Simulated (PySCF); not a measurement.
C3H4F6N (charge +1).
Z-matrix (Å and degrees, GFN2-xTB geometry), rows numbered from 1:
```
N 
C   1  1.4864
C   2  1.5644  1  108.45
F   3  1.3364  2  107.20  1    59.69
F   3  1.3294  2  109.71  1   -56.35
F   3  1.3069  2  112.46  1  -179.59
C   2  1.5645  1  108.40  3  -122.48
F   7  1.3069  2  112.49  1  -179.36
F   7  1.3291  2  109.73  1    57.27
F   7  1.3369  2  107.11  1   -58.73
H   1  1.0398  2  110.46  3    60.92
H   1  1.0366  2  111.02  3  -179.53
H   1  1.0366  2  111.15  3   -58.67
H   2  1.1004  1  111.13  3   118.78
```

The closed-shell SCF was solved with PySCF and density fitting under several settings on one GFN2-xTB geometry (grid level 2 and gas phase unless stated).

```tsv
settings	basis functions	SCF cycles	E (Eh)	HOMO (eV)	LUMO (eV)
wB97X-D/def2-SVP, grid level 1	160	10	-769.4770	-17.93	-3.10
PBE0/6-31G*, grid level 3, start guess vsap	148	10	-769.5124	-15.60	-4.69
PBE0/pcSseg-1	190	13	-769.4589	-16.09	-5.36
```

Q: Estimate the row for these settings: WP04/pcSseg-1, grid level 3.

A: 
| settings | basis functions | SCF cycles | E (Eh) | HOMO (eV) | LUMO (eV) |
| --- | --- | --- | --- | --- | --- |
| WP04/pcSseg-1, grid level 3 | 190 | 13 | -784.1362 | -17.53 | -7.32 |

Q: Over all rows, what range does the HOMO–LUMO gap span?

A: From 10.21 eV (WP04/pcSseg-1, grid level 3) to 14.83 eV (wB97X-D/def2-SVP, grid level 1). The functional of the narrowest has 12 % exact exchange, that of the widest range-separated exact exchange.

Q: Compare two rows with the functional PBE0: PBE0/pcSseg-1 and PBE0/6-31G*, grid level 3, start guess vsap. Which energy is lower, and by how much?

A: PBE0/6-31G*, grid level 3, start guess vsap (148 functions) lies 0.0535 Eh or 34 kcal/mol below PBE0/pcSseg-1 (190 functions). The smaller set gives the lower energy; the two sets aren't nested, so the variational bound doesn't order them by size.

Whole jobs, the steps after the SCF included, on an Intel Xeon at 2.50 GHz with one thread (shared host):

```json
{"settings": "wB97X-D/def2-SVP, grid level 1", "work after the SCF": "spin–spin couplings from 10 perturbed nuclei, spin–dipole term for 6 of them", "wall time": "2.4 min", "peak memory": "0.90 GiB"}
{"settings": "PBE0/6-31G*, grid level 3, start guess vsap", "work after the SCF": "12 singlets by TDA, 5 Tamm–Dancoff triplets, polarisability", "wall time": "89 s", "peak memory": "0.75 GiB"}
{"settings": "PBE0/pcSseg-1", "work after the SCF": "shieldings, charges and field gradients", "wall time": "86 s", "peak memory": "0.85 GiB"}
{"settings": "WP04/pcSseg-1, grid level 3", "work after the SCF": "shieldings, charges and field gradients", "wall time": "1.7 min", "peak memory": "0.84 GiB"}
```

wB97X-D ran without the empirical dispersion term, which would shift the total energy alone. Cycle counts include a coarse-grid stage where the run had one. All basis functions are spherical, in the Pople sets too. WP04 was designed for NMR shieldings or shifts; total energies of different functionals aren't comparable.
